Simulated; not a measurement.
Reactions of C₆H₆, SMILES `CC#CC#CC`.

Computed with an electronic-structure code on PBE0-D4/def2-TZVP structures; ΔE is electronic, products minus reactants. CBS: MP2 limit from def2 TZ/QZ plus the TZ coupled-cluster correction, frozen cores. This one scheme is used for every species. DFT in def2-TZVPP. def2 core potentials past Kr. For Ga, W outer-core shells are correlated without core-valence functions, which leaves a few kJ/mol of doubt a bond. Scalar relativity is left out up to krypton. Each species was taken in one conformer, which may not be the lowest.

| reaction | PBE-D4 (kcal/mol) | HF/CBS(def2) (kcal/mol) | ωB97M-V (kcal/mol) | MP2/CBS(def2) (kcal/mol) | CCSD(T)/CBS(def2) (kcal/mol) |
| --- | --- | --- | --- | --- | --- |
| `CC#CC#CC` + `BO` → `CC#CBO` + `C#CC` | -6.0 | -12.6 | -11.5 | -8.7 | -10.9 |
| `CC#CC#CC` + `N[SiH2][SiH3]` → `CN[SiH2][SiH3]` + `C#CC#CC` | 16.3 | 15.9 | 15.7 | 16.7 | 15.4 |
| `CC#CC#CC` + H₂ → `C#CC` + `C#CC` | 4.5 | -9.3 | -3.8 | 0.5 | -3.1 |
| `CC#CC#CC` + BH₃ → `BC#CC` + `C#CC` | -11.1 | -14.9 | -15.0 | -11.5 | -13.9 |
| `CC#CC#CC` + `C[SiH](O)S` → `CO[SiH](C)S` + `C#CC#CC` | 20.3 | 18.0 | 18.9 | 20.8 | 19.0 |
| `CC#CC#CC` + `C=N` → `C=NC#CC` + `C#CC` | 13.6 | 12.2 | 12.3 | 15.2 | 13.5 |
| `CC#CC#CC` + `[CH3][GaH2]` → `[CH3][GaH][CH3]` + `C#CC#CC` | -0.5 | 0.6 | -1.8 | -3.5 | -3.5 |
| `CC#CC#CC` + `[OH][W]([OH])([OH])([OH])=[S]` → `C[O][W]([OH])([OH])([OH])=[S]` + `C#CC#CC` | 14.9 | 13.7 | 14.4 | 14.9 | 13.7 |

Largest T1 diagnostic: 0.022, for `[OH][W]([OH])([OH])([OH])=[S]`.

Wall times of runs on species here (2 to 13 atoms): PBE-D4/def2-TZVPP single point (18 runs), 0.1 to 9 s each on 2 to 4 threads, plus one NVIDIA H100 GPU for 3 of the runs; PBE0-D4/def2-TZVP vibrational analysis (16 runs), 0.15 s to 6.1 min each on 2 to 4 threads, plus one NVIDIA H100 GPU for 2 of the runs. They ran on various AMD EPYC, Arm Neoverse and Intel Xeon processors (where recorded). Some hosts and some GPUs were shared, and the program was a development build.
